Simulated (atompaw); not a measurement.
# Building the PAW (atompaw) potential for Ba (Z = 56) (PBEsol, scalar-relativistic).

| Property | Result |
| --- | --- |
| Element | Ba |
| Generator | atompaw 4.2.0.5 |
| Type | PAW |
| Functional | PBEsol |
| Relativity | scalar-relativistic |
| Frozen core | [Kr] 4d10 |
| Valence charge | 10 |
| Reference configuration | 5s2 5p6 5d1 6s1 6p0 |
| Partial waves | 5s (bound): rc 2.45 bohr; 6s (bound): rc 3.00 bohr; 5p (bound): rc 2.50 bohr; 6p (bound, empty): rc 2.95 bohr; 5d (bound): rc 3.00 bohr; 5d channel at 2.45 Ry: rc 3.00 bohr |
| Local potential | troulliermartins scheme with l = 3 at 0 Ry, radius 2.15 bohr |
| Core correction | smooth core density matched at 2.90 bohr |
| Augmentation charge | sinc compensation charge, radius 2.35 bohr; PAW radius 3.00 bohr; waves and projectors: custom rrkj gramschmidtortho |

Task: Does this generation succeed?

Result: No. atompaw 4.2.0.5 stopped with "atompaw: The overlap operator has at least one negative eigenvalue!": the overlap operator built from these waves and projectors is not positive definite.

The atompaw run behind this lasted 4.7 s of wall time on one thread (processor not recorded).
